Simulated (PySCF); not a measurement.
## Bonding in NbSe(OSiH3)3

Species: NbSe(OSiH3)3 (singlet state).
Geometry (PBE0-D3(BJ)/def2-SVP, Å), atoms numbered from 1 in this order:
```xyz
17
H9NbO3SeSi3 angstrom
Nb     0.0009    0.0200    0.2080
Se     0.1063   -0.0106    2.4948
O      1.5984   -0.7053   -0.4531
Si     3.1165   -1.3968   -0.2696
H      3.5179   -1.3238    1.1641
H      4.0820   -0.6440   -1.1200
H      3.0506   -2.8169   -0.7182
O     -0.2121    1.7964   -0.3529
Si    -0.3799    3.4480   -0.1100
H     -0.5541    3.7137    1.3463
H     -1.5736    3.9169   -0.8698
H      0.8432    4.1307   -0.6201
O     -1.4614   -1.0179   -0.3366
Si    -2.7617   -2.0548   -0.1171
H     -3.1680   -2.0369    1.3168
H     -2.3493   -3.4292   -0.5213
H     -3.8841   -1.5901   -0.9808
```

Bond orders from the PBE0/pcSseg-1 (def2-TZVP on Nb) density (PySCF). Geometry: PBE0-D3(BJ)/def2-SVP; no solvent, vibrations or thermal averaging. Atoms past krypton carry effective core potentials; spin–orbit coupling is left out. The calculation is non-relativistic apart from the core potentials, for selenium too.

(1) Set the Mayer orders of the bonds beside their lengths.

(2) Sum the orders of all bonds at each heavy atom with more than one neighbour.

Answers

(1) 
```
    bond  length (Å)  Mayer order
 Nb1–Se2       2.289        2.142
  Nb1–O3       1.875        0.943
  Nb1–O8       1.875        0.939
 Nb1–O13       1.874        0.939
  O3–Si4       1.678        0.845
  Si4–H5       1.491        0.929
  Si4–H6       1.491        0.927
  Si4–H7       1.491        0.928
  O8–Si9       1.678        0.846
 Si9–H10       1.491        0.929
 Si9–H11       1.491        0.927
 Si9–H12       1.491        0.928
O13–Si14       1.678        0.846
Si14–H15       1.491        0.929
Si14–H16       1.491        0.928
Si14–H17       1.490        0.927
```

(2) Nb1 4.963, O3 1.788, Si4 3.629, O8 1.785, Si9 3.630, O13 1.785, Si14 3.630. Orders between atoms that aren't bonded are not in these sums.

For a closed shell the Mayer order of atoms A and B is Σ (PS)μν (PS)νμ over the basis functions μ on A and ν on B, with P the density and S the overlap matrix.

The PBE0/pcSseg-1 Nb:def2-TZVP NMR shielding run behind this (17 atoms in its input) took 99 s (wall time) on one thread of Arm Neoverse V1, with a peak memory of 1.5 GiB. The host was shared with other jobs.
